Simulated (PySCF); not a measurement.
Gas-phase reaction: CH3SiF3 + C6H5 (phenyl) → (CH3)2Si + CF + 2 C2HF

Method: PySCF energies plus ideal-gas RRHO corrections (1 bar). † marks an energy on the PBE0/def2-TZVP geometry and frequencies; other levels use their own. 6-31G* has spherical d functions here. Open shells (unrestricted): C6H5 (phenyl) (multiplicity 2), CF (multiplicity 2); the rest are closed-shell singlets. Spin-orbit splitting is ignored; it lowers the true energy and changes the entropy of CF. B3LYP is the form with VWN-RPA correlation. (CH3)2Si: computed as isolated molecules; such fragments, hydroxides, amides, oligomers or adducts are transient or little studied in the gas.

| level | ΔH°(298 K), kJ |
|---|---|
| B3LYP/6-31G* | 1489 |
| B3LYP/def2-TZVP† | 1490 |
| BLYP/def2-TZVP† | (withheld) |
| M06-2X/def2-TZVP† | 1524 |
| PBE0/def2-QZVP† | 1553 |
| PBE0/def2-SVP† | (withheld) |
| r2SCAN/def2-TZVP† | 1587 |
| LDA/def2-TZVP† | (withheld) |
| ωB97M-V/def2-TZVP† | (withheld) |

Q: Some entries are withheld; supply them.

A: 
- BLYP/def2-TZVP†, ΔH°(298 K), kJ: 1430
- PBE0/def2-SVP†, ΔH°(298 K), kJ: 1509
- LDA/def2-TZVP†, ΔH°(298 K), kJ: 1622
- ωB97M-V/def2-TZVP†, ΔH°(298 K), kJ: 1512
